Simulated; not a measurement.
Values are calculated unless marked as measured or tabulated.
In IV, 46 electrons, occupied as [Ar] 3d10 4s1.75 4p6 4d10 5s0.25 (fractional occupations, a model configuration).

Code: a radial shooting solver on a logarithmic mesh with Libxc functionals. Model: Dirac Kohn-Sham, PBEsol, spin-unpolarised, spherical densities, finite nucleus; Fermi nuclear charge, rms radius 4.6156 fm.

Energy parts (eV):
part                       energy
total                 -159931.562
kinetic                168026.455
electron-nucleus      -386733.843
Hartree                 63029.867
exchange-correlation    -4254.040

Orbitals (lengths in bohr, moments of r in powers of bohr; <r^-3> diverges for s and p1/2; r(max) is where P^2 peaks):
| orbital | occ. | eigenvalue (eV) | <r^2> | r(max) | <r^-3> | <1/r> | small-component weight |
|---|---|---|---|---|---|---|---|
| 1s1/2 | 2 | -27753.19 | 0.001195 | 0.01922 | - | 51.84 | 3.23e-02 |
| 2s1/2 | 2 | -4181.922 | 0.01943 | 0.1088 | - | 11.99 | 6.81e-03 |
| 2p1/2 | 2 | -3902.815 | 0.01446 | 0.08385 | - | 11.98 | 6.84e-03 |
| 2p3/2 | 4 | -3692.096 | 0.01577 | 0.08828 | 4017 | 11.19 | 6.54e-03 |
| 3s1/2 | 2 | -819.4210 | 0.1391 | 0.3159 | - | 4.225 | 1.95e-03 |
| 3p1/2 | 2 | -706.7311 | 0.1341 | 0.3022 | - | 4.134 | 1.90e-03 |
| 3p3/2 | 4 | -668.6666 | 0.1428 | 0.3123 | 739.0 | 3.941 | 1.82e-03 |
| 3d3/2 | 4 | -469.1014 | 0.1236 | 0.2564 | 115.3 | 3.784 | 1.70e-03 |
| 3d5/2 | 6 | -461.2995 | 0.1262 | 0.2594 | 107.9 | 3.734 | 1.68e-03 |
| 4s1/2 | 1.75 | -151.0165 | 0.8110 | 0.7692 | - | 1.648 | 5.19e-04 |
| 4p1/2 | 2 | -114.1008 | 0.9214 | 0.7982 | - | 1.530 | 4.60e-04 |
| 4p3/2 | 4 | -107.3757 | 0.9835 | 0.8230 | 130.5 | 1.468 | 4.35e-04 |
| 4d3/2 | 4 | -49.9436 | 1.514 | 0.9203 | 13.77 | 1.178 | 2.96e-04 |
| 4d5/2 | 6 | -49.0357 | 1.551 | 0.9301 | 12.75 | 1.162 | 2.90e-04 |
| 5s1/2 | 0.25 | -33.5540 | 5.427 | 1.962 | - | 0.5895 | 9.02e-05 |

The highest occupied level is 5s1/2 at -33.554 eV. Summed over all electrons, <r^2> = 26.42 bohr^2, which gives a Langevin (diamagnetic) susceptibility term of -20.9 x 10^-6 cm^3/mol. The electron density at the nucleus is 1.744e+05 e/bohr^3.

The calculation behind this needed 0.11 s of wall time on one thread (processor not recorded).
